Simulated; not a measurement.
The same substitution along the group O, S, Se.

Gas-phase electronic energies from the program, PBE0-D4/def2-TZVP geometries. CCSD(T)/CBS is the MP2 limit (def2-TZVPP, def2-QZVPP) plus CCSD(T) − MP2 in def2-TZVPP, frozen cores. This one scheme is used for every species. Functionals use def2-TZVPP. For Se outer-core shells are correlated without core-valence functions, which leaves a few kJ/mol of doubt a bond. Scalar relativity is left out up to krypton. One conformer a species, not always the lowest.

```
                                           reaction  CCSD(T)/CBS(def2) (kJ/mol)
     `O[CH2][Zn][F]` + HCl → `[F][Zn][CH2]Cl` + H₂O                           ?
     `[F][Zn][CH2]S` + HCl → `[F][Zn][CH2]Cl` + H₂S                          16
`[F][Zn][CH2][SeH]` + HCl → `[F][Zn][CH2]Cl` + H₂Se                          29
```

(1) Fill in the missing values. (Best estimate.)

Largest T1 diagnostic: 0.016, for `O[CH2][Zn][F]`.

## Answers

(1) The calculation gave: `O[CH2][Zn][F]` + HCl → `[F][Zn][CH2]Cl` + H₂O: -49.8 kJ/mol.

Wall times of runs on species here: PBE0-D4/def2-TZVP vibrational analysis (8 runs), 0.8 s to 2.5 min each. They ran on 2 to 4 threads of various AMD EPYC and Arm Neoverse processors (where recorded). Some shared hosts; development build.
